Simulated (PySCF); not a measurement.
Species: Ga(NH2Me)Me3, C4H14GaN.
Geometry (PBE0-D3(BJ)/def2-SVP, Å), atoms numbered from 1 in this order:
```xyz
20
C4H14GaN angstrom
Ga    -0.123   -0.203   -0.718
N     -0.134   -0.258    1.450
C      0.511    0.872    2.113
H      0.305   -1.138    1.720
H     -1.113   -0.334    1.727
H      0.471    0.811    3.213
H      1.562    0.922    1.799
H      0.025    1.803    1.790
C      1.848   -0.218   -1.029
H      2.066   -0.350   -2.102
H      2.350   -1.047   -0.502
H      2.332    0.723   -0.722
C     -1.113    1.504   -1.010
H     -1.354    1.619   -2.080
H     -0.537    2.396   -0.716
H     -2.075    1.527   -0.470
C     -1.133   -1.896   -1.030
H     -2.112   -1.902   -0.523
H     -0.576   -2.791   -0.704
H     -1.339   -2.025   -2.106
```

Level of theory: TDDFT wB97X-D/def2-SVPD, vertical, gas phase, core orbitals frozen in the response (PySCF). The wB97X-D/def2-SVPD calculation is non-relativistic and has no spin–orbit coupling, an omission that weighs most on gallium.

Problem. List the vertical singlet excitations with oscillator strengths and describe the spectrum.

Solution. 

| state | E (eV) | ν̃ (cm⁻¹) | f | main configurations (H = HOMO, L = LUMO) |
| --- | --- | --- | --- | --- |
| S1 | 6.33 | 51080 | 0.044 | H→L (59%), H-1→L (30%) |
| S2 | 6.42 | 51800 | 0.060 | H-1→L (59%), H→L (30%) |
| S3 | 7.13 | 57500 | 0.043 | H→L+1 (42%), H→L+2 (19%), H-1→L+1 (14%) |
| S4 | 7.15 | 57690 | 0.034 | H-1→L+1 (39%), H-1→L+2 (22%), H→L+1 (13%) |
| S5 | 7.36 | 59360 | 0.019 | H-2→L (36%), H-1→L+3 (21%), H→L+3 (13%) |
| S6 | 7.59 | 61200 | 0.0018 | H→L+3 (54%), H-1→L+3 (33%) |
| S7 | 7.64 | 61650 | 0.0045 | H-1→L+2 (32%), H→L+2 (22%), H-1→L+1 (12%) |
| S8 | 7.75 | 62500 | 0.014 | H→L+2 (22%), H-2→L (21%), H-1→L+2 (17%) |
| S9 | 7.77 | 62640 | 0.017 | H-1→L+3 (33%), H-2→L (23%), H→L+3 (18%) |
| S10 | 8.27 | 66690 | 0.041 | H→L+5 (37%), H→L+6 (19%), H→L+9 (9%) |
| S11 | 8.32 | 67120 | 0.041 | H-1→L+6 (43%), H-1→L+9 (10%) |
| S12 | 8.39 | 67640 | 0.012 | H-1→L+5 (30%), H→L+6 (21%), H→L+4 (20%) |
| S13 | 8.45 | 68160 | 0.036 | H-1→L+5 (32%), H→L+5 (18%), H→L+6 (13%) |
| S14 | 8.49 | 68500 | 0.012 | H-1→L+4 (43%), H→L+4 (18%) |
| S15 | 8.60 | 69380 | 0.020 | H→L+9 (39%), H-1→L+9 (17%) |

Triplets (Tamm–Dancoff): T1 6.23 eV, H→L (55%), H-1→L (29%); T2 6.30 eV, H-1→L (55%), H→L (29%); T3 6.97 eV, H→L+1 (31%), H-1→L+1 (18%), H→L+2 (16%); T4 7.00 eV, H-1→L+1 (29%), H→L+1 (16%), H-1→L+2 (16%).

The lowest singlet comes at 196 nm (611 kJ/mol) in the vacuum ultraviolet; it is of moderate strength; its leading configuration is HOMO→LUMO (59%). The strongest level in the table is S2 at 6.42 eV (193 nm, f = 0.060). Löwdin shares by element: HOMO (one of a set within 0.03 eV) carbon 55% or more, gallium 20%, hydrogen 5% or more (atoms not listed hold the other 21%); LUMO gallium 39%, hydrogen 18% or more, carbon 9% or more (atoms not listed hold the other 34%). The oscillator strengths of these states sum to 0.402; summed over the whole spectrum of an exact calculation they would give the number of electrons, 76 (Thomas–Reiche–Kuhn). Orbital energies (eV): HOMO-3 -11.91, HOMO-2 -10.28, HOMO-1 -8.61, HOMO -8.60, LUMO 1.43, LUMO+1 2.44, LUMO+2 2.59. Weighted by f, the mean energy of these states is 7.52 eV. Singlets were solved by full linear response, triplets in the Tamm–Dancoff approximation.

On one thread, Arm Neoverse V1 (aarch64), shared host with 32 logical CPUs at a one-minute load of 9.4, this took 87 s of wall time (grids of density and orbitals included) and 1.3 GiB of memory at its peak.
